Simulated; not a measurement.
Geometry optimisation, RKS PBE-D4/def2-SVP.

Input file:

```yaml
crystal:
  periodic: [false, false, false]
  atoms:
    - { symbol: B, position_ang: [-0.6036, 0.8723, -1.4498] }
    - { symbol: "N", position_ang: [0.7029, 0.4807, -0.9277] }
    - { symbol: Si, position_ang: [0.4539, -0.0675, 0.751] }
    - { symbol: "N", position_ang: [-0.4692, -1.5219, 0.7946] }
    - { symbol: F, position_ang: [-0.2301, 1.1439, 1.6651] }
    - { symbol: H, position_ang: [-0.8365, 2.0562, -1.7821] }
    - { symbol: H, position_ang: [-1.4847, 0.123, -1.6147] }
    - { symbol: H, position_ang: [1.3495, 1.352, -0.8961] }
    - { symbol: H, position_ang: [1.805, -0.3742, 1.3823] }
    - { symbol: H, position_ang: [-0.5768, -1.8513, 1.8152] }
    - { symbol: H, position_ang: [-0.045, -2.2702, 0.283] }
basis:
  gaussian: { orbitals: def2-SVP }
hamiltonian:
  xc: pbe
  dispersion: d4
relax:
  f_tol: 0.02
  max_steps: 50
output:
  orbitals: {}
```

Run as:

```bash
$ dft run input.yaml --threads 2 --pin off --max-ram 3072MiB --backend cpu --events-out ev --progress --plain --runs-dir out
```

Q: Where does it end, and by what steps?

A: The run ended unconverged. After 49 steps the energy has fallen by 0.952 eV; H11 moved furthest, 1.77 Å.

```
step  energy less start (eV)  largest force component (eV/Å)  accepted
   0                  0.0000                           2.403       yes
   2                 -0.6241                           0.723       yes
   4                 -0.8449                           0.177       yes
   6                 -0.8495                           0.425        no
   8                 -0.8818                           0.057       yes
  10                 -0.8837                           0.043       yes
  12                 -0.8860                           0.110       yes
  14                 -0.8879                           0.201       yes
  16                 -0.8876                           0.368        no
  18                 -0.8986                           0.079       yes
  20                 -0.9065                           0.219       yes
  22                 -0.9111                           0.140       yes
  24                 -0.9108                           0.115        no
  26                 -0.9118                           0.069        no
  28                 -0.9128                           0.024       yes
  30                 -0.9124                           0.202        no
  32                 -0.9140                           0.115       yes
  34                 -0.9147                           0.100       yes
  36                 -0.9171                           0.078       yes
  38                 -0.9145                           0.363        no
  40                 -0.9263                           0.104       yes
  42                 -0.9348                           0.340       yes
  44                 -0.9378                           0.139        no
  46                 -0.9443                           0.108       yes
  48                 -0.9498                           0.106       yes
  49                 -0.9525                           0.090       yes
```

```xyz
11
Properties=species:S:1:pos:R:3
B -0.343 0.639 -1.706
N 0.264 0.979 -0.475
Si 0.592 -0.061 0.912
N -0.483 -1.386 0.885
F 0.427 0.964 2.193
H -0.486 1.499 -2.557
H -0.709 -0.508 -1.892
H 0.543 1.960 -0.351
H 1.992 -0.577 1.005
H -0.257 -2.267 1.346
H -1.475 -1.299 0.659
```

Run time: 72 s on 2 threads of Intel(R) Xeon(R) 6975P-C (Granite Rapids), with other jobs on the host, peak memory 0.17 GiB.
